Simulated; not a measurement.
Results of a calculation; reference values are marked as such.
How relativity changes the ionisation of the curium ion Cm3+ ([Rn] 5f7) to Cm4+ ([Rn] 5f6). Spin-unpolarised spherical Kohn-Sham, PBE, point nucleus unless stated (finite: rms radius 5.8153 fm), a radial shooting solver on a logarithmic mesh with Libxc functionals. A level marked "c x" has the speed of light scaled by that factor and shares open shells by 2j + 1; other Dirac levels either fill j = l - 1/2 first or share by 2j + 1.

level	E(Cm3+) (hartree)	E(Cm4+) (hartree)	IE (eV)	HOMO	<r> HOMO (bohr)
non-rel.	-28395.5878	-28393.9000	45.927	5f	1.107
scalar-rel.	-31224.2353	-31222.8260	38.349	5f	1.199
scalar-rel., finite nucleus	-31197.8157	-31196.4059	38.363	5f	1.199
Dirac, 2j+1 shares	-31364.9567	-31363.5605	37.992	5f7/2	1.219
Dirac, low j first	-31365.1130	-31363.7526	37.017	5f7/2	1.224
Dirac, 2j+1 shares, finite nucleus	-31337.9246	-31336.5278	38.008	5f7/2	1.219
Dirac, c x 0.85	-33251.9478	-33250.6619	34.991	5f7/2	1.284
Dirac, c x 1.5	-29503.6302	-29502.0720	42.401	5f7/2	1.149
Dirac, c x 100	-28395.8113	-28394.1236	45.926	5f7/2	1.107

NIST Atomic Spectra Database: 37.7 eV (semi-empirical). The relativistic part of the total energy of Cm3+ is -2942 hartree (Dirac, 2j+1 shares, finite nucleus), 10 % of the non-relativistic value. Spin polarisation and multiplet splitting of open shells are left out at every level.

Beside tabulated values, note that relativity, absent from the non-relativistic runs, is large for the heavy elements, and spin-unpolarised runs miss the spin-polarisation part of the exchange energy of open shells, and scalar-relativistic runs lack spin-orbit coupling.

Cost: 18 timed runs behind this needed 0.14 to 0.24 s of wall time each (median 0.21 s), on one thread of Arm Neoverse V2. The hosts were shared with other jobs.
